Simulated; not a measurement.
Level of theory: the program with SC-NEVPT2@CASSCF(2e,2o)/cc-pVTZ // PBE0-D3(BJ)/def2-TZVP, for the triplet state of silylgermylene, H3Si–GeH.

Input:
```yaml
crystal:
  periodic: [false, false, false]
  atoms:
    - { symbol: Si, position_ang: [-0.706706, 0.010993, 0.076346] }
    - { symbol: Ge, position_ang: [1.530277, -0.697006, -0.22567] }
    - { symbol: H, position_ang: [-0.899138, 0.651708, 1.405267] }
    - { symbol: H, position_ang: [-1.547419, -1.208412, -0.009487] }
    - { symbol: H, position_ang: [-1.112773, 0.970744, -0.985576] }
    - { symbol: H, position_ang: [2.735759, 0.271971, -0.260879] }
basis:
  gaussian: { orbitals: cc-pVTZ }
correlation:
  method: sc_nevpt2
  active_space: { window: { electrons: 2, orbitals: 2 } }
magnetization:
  spin_polarized: false
  initial_magnetization: 2
```

Output:

```
WARN dft: RAYON_NUM_THREADS=2 ignored (pool sized by the plan → 2); use --threads N
Functional definition: HF
790 factors; integrals over basis functions are off by at most 8.5e-4 eV
mean field evaluation 1: about -64397.8350 eV, gradient 1.2e1 eV
mean field evaluation 2: about -64397.8362 eV, gradient 1.2e1 eV
mean field evaluation 4: about -64399.1447 eV, gradient 2.0e0 eV
mean field evaluation 8: about -64399.1635 eV, gradient 1.4e-1 eV
mean field -64399.16392457 eV, -2366.6256229069 hartree, gradient 3.0e-6 eV, S^2 2.000000; 0 other end points of the search recorded, 0 dependent functions left out
reference -64399.16392457 eV, -2366.6256229069 hartree; 26, 24 occupied and 107, 109 virtual orbitals, 790 factors
state -64399.16392457 eV, -2366.6256229069 hartree
state -64399.16392457 eV, -2366.6256229069 hartree; corrected -64406.96729489 eV, -2366.9123914767 hartree
Total energy: -64406.96729489 eV, -2366.9123914767 hartree
```
